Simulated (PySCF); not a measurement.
Predicted microwave data (PBE0/pcSseg-1 in PySCF (dipole) on a GFN2-xTB geometry, gas phase) for one isomer of C8H13N:

| Item | Value |
| --- | --- |
| Rotational constants | A = 2726, B = 1314, C = 1051 MHz |
| Dipole components | \|μa\| = 2.32 D, \|μb\| = 0.07 D, \|μc\| = 1.11 D |
| Inertial defect | -89.04 u·Å² |
| κ | -0.69 |

Problem. Which candidate fits, each taken in the one conformer that was computed?
A. `[H]/[N:2]=[CH:3]\[C@@H:4]1[CH2:5][CH2:6][CH2:7][C@H:8]2[CH2:9][C@@H:10]12` with N2–C3–C4–C5 -118°, C3–C4–C5–C6 -78°, C4–C5–C6–C7 -66°, C5–C6–C7–C8 53°, C6–C7–C8–C9 -92°
B. `[CH2:1]=[CH:2][C:3](=[CH2:4])[N:5]1[CH2:6][CH2:7][CH2:8][CH2:9]1` with C1–C2–C3–C4 37°, C2–C3–N5–C6 25°, C3–N5–C6–C7 148°, N5–C6–C7–C8 28°, C6–C7–C8–C9 -38°, C7–C8–C9–N5 35°
C. `[CH2:1]=[N:2][C@@H:3]1[CH2:4][CH2:5][C@@H:6]2[CH2:7][C@@H:8]2[CH2:9]1` with C1–N2–C3–C4 -120°, N2–C3–C4–C5 174°, C3–C4–C5–C6 51°, C4–C5–C6–C7 53°, C5–C6–C7–C8 -109°
D. `[CH2:1]=[CH:2][CH2:3][N:4]=[C:5]1[CH2:6][CH2:7][CH2:8][CH2:9]1` with C1–C2–C3–N4 143°, C2–C3–N4–C5 -157°, N4–C5–C6–C7 -166°, C5–C6–C7–C8 -32°, C6–C7–C8–C9 39°, C7–C8–C9–C5 -30°
E. `[H]/[N:2]=[CH:3]\[C@@H:4]1[CH2:5][CH2:6][C@@H:7]2[CH2:8][C@@H:9]2[CH2:10]1` with N2–C3–C4–C5 -121°, C3–C4–C5–C6 171°, C4–C5–C6–C7 50°, C5–C6–C7–C8 54°, C6–C7–C8–C9 -110°
F. `[CH2:1]=[C:2]([CH3:3])[C@H:4]1[CH:5]=[N:6][CH2:7][CH2:8][CH2:9]1` with C1–C2–C4–C5 118°, C2–C4–C5–N6 143°, C5–N6–C7–C8 14°, N6–C7–C8–C9 -45°, C7–C8–C9–C4 61°

Solution. A. It is [H]/N=C\[C@@H]1CCC[C@H]2C[C@H]21, an asymmetric top, point group C1. The candidates at the same level (rigid rotor, commonest isotopes):

```
                            SMILES  A (MHz)  B (MHz)  C (MHz)  μa (D)  μb (D)  μc (D)  Δ (u·Å²)  point group                        rotor
[H]/N=C\[C@@H]1CC[C@@H]2C[C@@H]2C1     3548     1091    935.3    2.56    0.32    0.73    -65.51           C1               asymmetric top
     C=N[C@@H]1CC[C@@H]2C[C@@H]2C1     3577     1138    969.4    0.00    0.35    1.40    -63.89           C1               asymmetric top
               C=C(C)[C@H]1C=NCCC1     3206     1105     1021    0.59    1.75    0.47   -119.98           C1  near-prolate asymmetric top
                   C=CC(=C)N1CCCC1     3486     1087    874.4    1.61    1.10    0.22    -32.01           C1               asymmetric top
                     C=CCN=C1CCCC1     4930    722.3    667.1    1.56    1.48    0.03    -44.55           C1  near-prolate asymmetric top
  [H]/N=C\[C@@H]1CCC[C@H]2C[C@H]21     2726     1314     1051    2.32    0.07    1.11    -89.04           C1               asymmetric top
```

`C=CCN=C1CCCC1` has A 81 % too high; `C=N[C@@H]1CC[C@@H]2C[C@@H]2C1` has A 31 % too high; `[H]/N=C\[C@@H]1CC[C@@H]2C[C@@H]2C1` has A 30 % too high; `C=CC(=C)N1CCCC1` has A 28 % too high; `C=C(C)[C@H]1C=NCCC1` has A 18 % too high. No structure here is proved a minimum.

Run times: 6 timed runs behind this (PBE0/pcSseg-1 NMR shielding; inputs of 22 atoms) took 32 s to 1.9 min of wall time each (median 43 s), on one thread of Arm Neoverse V1 (where recorded). Some hosts were shared with other jobs.
